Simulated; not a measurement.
The numbers below are computed, except where a source is named.
All-electron atom: P3+ in [He] 2s1.5 2p6 3s2 3d0.5 (fractional occupations, a model configuration). Code: a radial shooting solver on a logarithmic mesh with Libxc functionals. Model: non-relativistic Kohn-Sham, MS2 meta-GGA, spin-polarised, spherical densities, point nucleus; open shells are filled with parallel spins first; meta-GGA in the generalised Kohn-Sham scheme.

Unscreened Slater integrals over Kohn-Sham orbitals (cm^-1). They are taken over the spin-up orbitals. Empty in this configuration: 3p.

integral,value
"F0(3d,3d)",95322
"F2(3d,3d)",47805
"F4(3d,3d)",30608
"F0(3d,3s)",106070
"G2(3d,3s)",49438
"F0(3d,2p)",126650
"F2(3d,2p)",19079
"G1(3d,2p)",11497
"G3(3d,2p)",6455.6
"F0(3d,2s)",126560
"G2(3d,2s)",9130.5
"F0(3d,3p)",102280
"F2(3d,3p)",51332
"G1(3d,3p)",64397
"G3(3d,3p)",39552
"F0(3s,3s)",121500
"F0(3s,2p)",159700
"G1(3s,2p)",12346
"F0(3s,2s)",158390
"G0(3s,2s)",9814.9
"F0(3s,3p)",116040
"G1(3s,3p)",78224
"F0(2p,2p)",424000
"F2(2p,2p)",196650
"F0(2p,2s)",403100
"G1(2p,2s)",239940
"F0(2p,3p)",149510
"F2(2p,3p)",27339
"G0(2p,3p)",11058
"G2(2p,3p)",11100
"F0(2s,2s)",389370
"F0(2s,3p)",147790
"G1(2s,3p)",8599.0
"F0(3p,3p)",111330
"F2(3p,3p)",57509

Derived for the open shells (J is the average intra-shell exchange parameter used in DFT+U). 3d: Racah B = F2/49 - 5 F4/441 = 628.6 cm^-1, C = 35 F4/441 = 2429 cm^-1, C/B = 3.86, F4/F2 = 0.640, J = (F2 + F4)/14 = 5601 cm^-1.

Cost: the run behind this took 0.23 s (wall time) on one thread (processor not recorded).
